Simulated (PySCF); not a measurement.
Isomers of C6H9OP. Method used: TDDFT wB97X-D/def2-SVPD, vertical, gas phase, core orbitals frozen in the response (PySCF 2.14.0, density-fitted response routines). Geometries: GFN2-xTB; one conformer of each isolated species. Triplets are in the Tamm–Dancoff approximation. 'Strongest' means the level of largest summed f among the lowest 8 singlets; it needn't be the same kind of state in each.

Question: Rank by computed lowest singlet excitation energy, highest first.
A. `COC1C=CPC=C1`
B. `CC(C)c1occp1`
C. `CP(C)c1ccco1`
D. `C#CC[P@@]1(=O)C[C@H]1C`

Answer: D (6.50 eV), A (5.76 eV), C (5.45 eV), B (5.31 eV).

| SMILES | S1 (eV) | f (S1) | first f ≥ 0.01 (nm) | f (strongest) | LUMO (eV) | S1 mainly |
| --- | --- | --- | --- | --- | --- | --- |
| C#CC[P@@]1(=O)C[C@H]1C | 6.50 | 0.010 | 191 | 0.10 | 1.92 | H→L (48%) |
| COC1C=CPC=C1 | 5.76 | 0.040 | 215 | 0.14 | 1.59 | H→L+1 (93%) |
| CP(C)c1ccco1 | 5.45 | 0.358 | 227 | 0.36 | 1.69 | H→L (96%) |
| CC(C)c1occp1 | 5.31 | 0.182 | 234 | 0.23 | 1.06 | H→L (94%) |

H and L stand for HOMO and LUMO.

Mean S1 by what the SMILES shows (count): a double or triple bond but no aromatic ring 6.13 eV (2); an aromatic ring 5.38 eV (2).

Time and hardware: 4 timed runs behind this (TDDFT wB97X-D/def2-SVPD; inputs of 17 atoms) took 58 s to 2.3 min of wall time each, on one thread of Arm Neoverse N1 or Arm Neoverse V1 (where recorded). Some hosts were shared with other jobs.
